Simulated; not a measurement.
Results of a calculation; reference values are marked as such.
Ionisation ladder of francium, from Fr to Fr21+. Each ion is in the ground configuration listed by NIST, and IE = E(next ion) - E(this ion). Level of theory: scalar-relativistic Kohn-Sham, r2SCAN, spin-polarised, spherical densities, finite nucleus; open shells are filled with parallel spins first (spin-orbit coupling, left out, can overturn this in heavy ions); meta-GGA in the generalised Kohn-Sham scheme; Fermi nuclear charge, rms radius 5.6951 fm (a radial shooting solver on a logarithmic mesh with Libxc functionals).

species           configuration  E (hartree)  IE, Delta-SCF (eV)  -e(HOMO) (eV)     HOMO  IE, NIST (eV)       kind  error (eV)
Fr                     [Rn] 7s1  -24251.3150               3.950          2.434    7s up          4.073       exp.      -0.123
Fr+                        [Rn]  -24251.1698              22.196         17.816       6p             22  semi-emp.      -0.204
Fr2+                   [Hg] 6p5  -24250.3542              31.203         26.667  6p down             34  semi-emp.      -2.297
Fr3+                   [Hg] 6p4  -24249.2075              40.316         35.792  6p down             39     theory      +1.216
Fr4+                   [Hg] 6p3  -24247.7259              54.305         49.073    6p up             50     theory      +4.305
Fr5+                   [Hg] 6p2  -24245.7302              64.890         59.618    6p up             67     theory      -2.110
Fr6+                   [Hg] 6p1  -24243.3456              75.357         70.214    6p up             80     theory      -4.643
Fr7+                       [Hg]  -24240.5762              108.37         102.47       6s            106     theory        +2.4
Fr8+         [Xe] 4f14 5d10 6s1  -24236.5936              123.07         117.03    6s up            120     theory        +3.1
Fr9+             [Xe] 4f14 5d10  -24232.0709              182.64         172.31       5d            179     theory        +3.6
Fr10+             [Xe] 4f14 5d9  -24225.3591              203.79         193.24  5d down            200     theory        +3.8
Fr11+             [Xe] 4f14 5d8  -24217.8701              225.36         214.62  5d down            222     theory        +3.3
Fr12+             [Xe] 4f14 5d7  -24209.5883              247.28         236.40  5d down            245     theory        +2.3
Fr13+             [Xe] 4f14 5d6  -24200.5011              269.32         258.45  5d down            269     theory        +0.3
Fr14+             [Xe] 4f14 5d5  -24190.6038              300.70         289.11    5d up            293     theory        +7.7
Fr15+             [Xe] 4f14 5d4  -24179.5533              324.43         312.68    5d up            324     theory        +0.4
Fr16+             [Xe] 4f14 5d3  -24167.6307              348.51         336.60    5d up            349     theory        -0.5
Fr17+             [Xe] 4f14 5d2  -24154.8233              372.88         360.85    5d up            375     theory        -2.1
Fr18+             [Xe] 4f14 5d1  -24141.1203              397.33         385.33    5d up            400     theory        -2.7
Fr19+                 [Xe] 4f14  -24126.5186              526.34         513.05       5p            530     theory        -3.7
Fr20+    [Kr] 4d10 4f14 5s2 5p5  -24107.1759              553.45         540.33  5p down            560     theory        -6.6
Fr21+    [Kr] 4d10 4f14 5s2 5p4  -24086.8371              580.17         567.25  5p down            590     theory        -9.8

Reference values: NIST Atomic Spectra Database (exp. = measured, semi-emp. = semi-empirical, theory = theoretical value adopted there). Errors are taken from the NIST values before rounding. The ionisation energy per charge of the ion left behind rises most, in proportion, at Fr+ ([Rn]), from 3.950 to 11.098 eV. Against the entries that are not theoretical the mean signed error is -3.6 % and the largest -6.9 %. Open shells are spherical and high-spin; term and fine-structure splittings are not resolved. Spin-orbit splitting is averaged out at the scalar-relativistic level.

Timing: 23 timed runs behind this took 0.24 to 3.6 s of wall time each (median 0.26 s), on one thread (processor not recorded).
